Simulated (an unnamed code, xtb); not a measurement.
Ranking isomers of C4H9NO2

9 gas-phase structures of C4H9NO2, from a drawn sample of its isomers (lower ones may exist). Each was relaxed with GFN2-xTB; where two conformers were screened, the lower at r2SCAN-D4/def2-SVP is listed:

A. `O=CNCCCO`, a singlet
B. `[H]/N=C(/CO)COC`, a singlet
C. `[H]/N=C(\CO)COC`, a singlet
D. `CO/C=N\COC`, a singlet
E. `C=NCOCOC`, a singlet
F. `CNC(=O)COC`, a singlet
G. `COCCC(N)=O`, a singlet
H. `[H]/N=C\COCOC`, a singlet
I. `C=NC(OC)OC`, a singlet

Q: Estimate their order in r2SCAN-D4/def2-SVP energy at these geometries, lowest first.

A: Calculated order at r2SCAN-D4/def2-SVP: G (0.0), A (4.6), F (23.0), B (134.1), C (150.9), D (154.2), H (163.5), I (176.6), E (180.1) kJ/mol. Less than 1 kcal/mol parts C and D; I and E, so the order within those pairs means little.

Energies above the lowest of each column, in kJ/mol; the last columns are at PBE0-D3(BJ)/def2-SVP geometries and were run for some of them only (a dash: not run or not comparable):

```csv
structure,GFN2-xTB,HF/STO-3G,r2SCAN-D4/def2-SVP,PBE0-D3(BJ)/def2-SVP,CCSD(T)/def2-SVP + ΔMP2/def2-TZVPP
G,2.7,0.0,0.0,0.0,0.3
A,10.5,34.6,4.6,1.7,0.0
F,0.0,12.3,23.0,24.1,29.3
B,114.1,88.2,134.1,–,–
C,122.1,96.5,150.9,–,–
D,67.7,57.2,154.2,–,–
H,120.5,71.7,163.5,–,–
I,110.0,78.1,176.6,–,–
E,110.0,84.6,180.1,–,–
```

CCSD(T)/def2-SVP + ΔMP2/def2-TZVPP puts A lowest of those it was run on, with G within 1 kcal/mol; GFN2-xTB picks F. CCSD(T)/def2-SVP + ΔMP2/def2-TZVPP orders those it was run on as A (0.0), G (0.3), F (29.3) kJ/mol. Less than 1 kcal/mol parts A and G, so the order within that pair means little. Flexible structures stand in one conformer each, not always the lowest. Frequencies (GFN2-xTB) were run for A, F, G alone. ΔMP2 is the change of the MP2 energy from the smaller to the larger basis.

Over these structures GFN2-xTB departs from r2SCAN-D4/def2-SVP by 26.6 kJ/mol on average once a common shift is removed. The r2SCAN-D4/def2-SVP energy: about 1.7 s on a shared host. (unnamed code, xtb 6.7.1.)

Hardware for the timed runs behind this: 4 threads of Arm Neoverse V2. The machines were shared, and the unnamed code was a development build.
